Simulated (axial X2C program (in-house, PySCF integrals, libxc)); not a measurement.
**DbGe: from the spin-free to the two-component result**

Calculated with an in-house all-electron X2C program for linear molecules (integrals from PySCF). Spin-free means the one-electron spin-free X2C Hamiltonian; two-component (2c) means X2C with spin–orbit coupling and atomic mean-field two-electron Coulomb and Gaunt terms, so the difference of the two also holds small scalar two-electron terms. Basis: Db dyall-v2z [12s14p10d8f], Ge dyall-v2z [7s8p5d] (cores contracted in-house); Gaussian nuclei, density fitting, unrestricted open shells. Masses: Db 268 u (mass number), Ge 73.921 u.

Spin-free state: M_S = 3/2, Λ = 3 (beyond evenly filled blocks: σα, π+α, π+β, π-α, δ+α); fragments Db + Ge.

```csv
level,Re (Å),ωe (cm⁻¹),De (eV),μ (D)
HF,2.517,220.2,0.707,-2.40
```

Dipoles are positive if Ge is the positive end.

Two-component determinant lowest at the distance of the search:

Ω = 3/2 (⟨Sz⟩ = -1.50, ⟨Lz⟩ = 3.00 at HF); fragments Db + Ge.

| level | Re (Å) | ωe (cm⁻¹) | μ (D) |
| --- | --- | --- | --- |
| HF | 2.512 | 230.6 | -2.17 |

(1) From the two tables, how do the constants change at the HF level (2c against spin-free)?

The state is one determinant whose occupation by symmetry is held fixed; it was picked as the lowest of a PBE0 search that is not exhaustive. De is counted from the lowest determinant-based energies of the atoms at the same level, without counterpoise correction. De is not given where an atomic determinant may have missed its ground term or J level, or where the truncated virtual space spoils (T). PBE0 can misorder states that lie within some tenths of an eV, so this need not be the ground state of the molecule. The nearest other spin-free determinant of the search, M_S = 3/2, Λ = 1, lies 0.000 eV up at the distance of the search. With several unpaired electrons one determinant need not be a pure state. The determinant is spin-polarised beyond a pure state at some levels (its spin-free form has ⟨S²⟩ too high), which makes Re and μ there less reliable.

Answers

(1) At the HF level Re goes down by 0.005 Å and ωe goes up by 10.4 cm⁻¹.

Of two timed runs behind this (inputs of 2 atoms), the shorter took 15 s of wall time and the longer 34 s, on one thread (processor not recorded).
